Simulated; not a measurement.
Computed with an electronic-structure code on PBE0-D4/def2-TZVP structures; ΔE is electronic, products minus reactants. CBS: MP2 limit from def2 TZ/QZ plus the TZ coupled-cluster correction, frozen cores. This one scheme is used for every species. Functionals use def2-TZVPP. Each species was taken in one conformer, which may not be the lowest.

Consider the cleavage of the Si–Si bond: `OC[SiH2][SiH3]` + `O=CO` → `O=CO[SiH2]CO` + SiH₄.

```
         level  ΔE (kJ/mol)
     r2SCAN-D4        -78.2
       PBE0-D4        -67.6
          PBE0        -66.8
CCSD/CBS(def2)        -91.7
```

**Question.** What does CCSD(T)/CBS give? (Estimate.)

**Answer.** The calculation gave: -88.9 kJ/mol. The listed levels differ from it by 10.7, 21.3, 22.1, -2.8 kJ/mol.

Largest T1 diagnostic among the species: 0.016.

In def2-TZVPP, CCSD(T) changes the Hartree–Fock value by +22.1 kJ/mol (the triples alone add +2.8 kJ/mol) and MP2 changes it by +15.2 kJ/mol. From PBE to PBE0 (25 % exact exchange), in def2-TZVPP and without D4, ΔE moves by −9.0 kJ/mol.

CCSD(T)/CBS has its own doubt, a few kJ/mol and more with outer-core shells, so smaller differences from it don't rank the levels.

Wall-clock times of runs on species here (5 to 12 atoms): PBE0-D4/def2-TZVPP single point (4 runs), 0.45 to 3.2 s each; CCSD(T)/def2-TZVPP single point (4 runs), 1 s to 5.6 min each. They ran on 2 to 4 threads of various AMD EPYC and Arm Neoverse processors (where recorded). Some hosts were shared with other jobs. The program was a development build.
